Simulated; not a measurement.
NbCpO(NMe2)2 (C9H17N2NbO). The state is a triplet with charge 0. Geometry r2SCAN-D4/def2-SVP, that of the neutral singlet; atoms count from 1.

Cartesian coordinates in Å:
```
Nb -0.0968 -0.4324 -0.5829
C 0.6542 -1.4157 1.7026
C 1.6406 -1.7523 0.7378
C 1.0457 -2.6221 -0.2178
C -0.3139 -2.8093 0.1478
C -0.5578 -2.0549 1.3290
H 0.7980 -0.7682 2.5692
H 2.6752 -1.4067 0.7297
H 1.5358 -3.0466 -1.0950
H -1.0473 -3.4023 -0.4002
H -1.5104 -1.9831 1.8556
O -0.4814 -0.8265 -2.2109
N 1.3226 0.9712 -0.7770
C 1.9053 1.3811 -2.0388
C 1.9297 1.6450 0.3468
H 1.7958 2.4752 -2.1903
H 1.4154 0.8673 -2.8770
H 2.9926 1.1559 -2.0772
H 1.4714 1.3366 1.3014
H 3.0199 1.4366 0.4172
H 1.8127 2.7460 0.2678
N -1.7295 0.5493 0.0432
C -1.8440 1.1314 1.3597
C -2.9474 0.6968 -0.7277
H -2.0718 2.2163 1.3023
H -0.9080 1.0255 1.9334
H -2.6556 0.6582 1.9549
H -2.8265 0.2634 -1.7297
H -3.8067 0.1970 -0.2313
H -3.2179 1.7672 -0.8425
```

In the def2 sets Nb takes a core potential; there is no spin–orbit coupling. At PBE0-D4/def2-SVP a singlet of charge 0 lies 3.24 eV below the triplet at the same geometry.

**Question.** Estimate the Mulliken populations of the heavy atoms from the PBE0/def2-SVP orbitals of the program.

**Answer.** 
```json
{"atom": "Nb1", "charge (e)": "0.61", "spin (α − β)": "0.70", "d electrons": "3.43"}
{"atom": "C2", "charge (e)": "-0.16", "spin (α − β)": "0.05", "d electrons": "–"}
{"atom": "C3", "charge (e)": "-0.08", "spin (α − β)": "0.05", "d electrons": "–"}
{"atom": "C4", "charge (e)": "-0.07", "spin (α − β)": "0.00", "d electrons": "–"}
{"atom": "C5", "charge (e)": "-0.07", "spin (α − β)": "0.00", "d electrons": "–"}
{"atom": "C6", "charge (e)": "-0.08", "spin (α − β)": "0.05", "d electrons": "–"}
{"atom": "O12", "charge (e)": "-0.39", "spin (α − β)": "-0.03", "d electrons": "–"}
{"atom": "N13", "charge (e)": "-0.50", "spin (α − β)": "0.54", "d electrons": "–"}
{"atom": "C14", "charge (e)": "0.06", "spin (α − β)": "-0.04", "d electrons": "–"}
{"atom": "C15", "charge (e)": "0.07", "spin (α − β)": "-0.05", "d electrons": "–"}
{"atom": "N22", "charge (e)": "-0.50", "spin (α − β)": "0.54", "d electrons": "–"}
{"atom": "C23", "charge (e)": "0.07", "spin (α − β)": "-0.05", "d electrons": "–"}
{"atom": "C24", "charge (e)": "0.06", "spin (α − β)": "-0.04", "d electrons": "–"}
```
Mulliken values and Mayer orders depend strongly on the basis.

**Question.** Where does the spin sit?

**Answer.** Summed by element: Nb 0.70, C -0.03, H 0.28, O -0.03, N 1.08, of 2 unpaired in all. Largest on single atoms: Nb1 0.70, N13 0.54, N22 0.54.

**Question.** And the Mayer bond orders between bonded heavy atoms (over 0.3)?

**Answer.** Nb1–C3 0.30 (2.55 Å); Nb1–C6 0.30 (2.55 Å); Nb1–O12 2.29 (1.72 Å); Nb1–N13 0.73 (2.01 Å); Nb1–N22 0.73 (2.01 Å); C2–C3 1.21 (1.42 Å); C2–C6 1.21 (1.42 Å); C3–C4 1.21 (1.42 Å); C4–C5 1.27 (1.42 Å); C5–C6 1.21 (1.42 Å); N13–C14 0.98 (1.45 Å); N13–C15 0.99 (1.44 Å); N22–C23 0.99 (1.44 Å); N22–C24 0.98 (1.45 Å).
